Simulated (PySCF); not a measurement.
## A computed series [M(CH3)3]−

Computed with PySCF 2.14.0, PBE0, def2-SVP on the ligands, density fitting, scalar-relativistic core potentials, no spin-orbit coupling, vacuum. Each member is relaxed from one template within its symmetry. Distances are means of the shortest metal–ligand contacts, charges and spins Mulliken's; removal energies are rigid, with the ligand's formal charge and no counterpoise, so too large; for an anion taken off a cation in vacuum most of it is the attraction of opposite charges, and multiply charged cations can part far more cheaply with an electron moved from ligand to metal. lcecp potentials hold a fixed number of 4f electrons in the core, out of states, spins and gaps.

```csv
metal,basis on the metal,point group,M–CH3 (Å),charge on M (e),removal of one CH3 (eV),"strongest infrared band, degenerate modes summed (cm⁻¹)",unstable modes (below −25 cm⁻¹)
La,lcecp-0-SVP with ECP47,C3,2.811,0.77,3.44,–,3 (soft)
Nd,lcecp-0-SVP with ECP50,C3,2.754,0.71,3.52,–,3 (soft)
Dy,lcecp-0-SVP with ECP56,C3,2.671,0.66,3.67,–,3 (soft)
Yb,lcecp-0-SVP with ECP60,C3,2.628,0.60,3.75,–,3 (soft)
Pb,def2-SVP with ECP60,C3v,2.370,0.14,3.83,3011,0
```

Q: A further member has point group C3, M–CH3 (Å) 2.710, charge on M (e) 0.70, removal of one CH3 (eV) 3.60, unstable modes (below −25 cm⁻¹) 3 (soft). Which metal is it?

A: Eu, lcecp-0-SVP with ECP53. The answer isn't unique; the calculation gave this one.

From La to Yb the M–CH3 distance shrinks by 0.18 Å, the lanthanide contraction, and the energy to remove one CH3 rises by 0.31 eV.

Members with unstable modes aren't minima as they stand: saddle points kept by symmetry or, where the modes are soft, flat surfaces and noise. Moved off a saddle point of the template and relaxed again: La, Nd, Eu, Dy, Yb, Pb. One start shape was tried for each, so a minimum needn't be the lowest isomer. Oxidation states forced by the potential, rare, strongly oxidising or of another configuration in reality: [La(CH3)3]−, [Nd(CH3)3]−, [Dy(CH3)3]−.

Run times: 24 timed runs behind this (inputs of 13 atoms) needed 1.2 s to 3.5 min of wall time each (median 26 s), on 2 threads of various Arm Neoverse and Intel Xeon processors. The hosts were shared with other jobs.
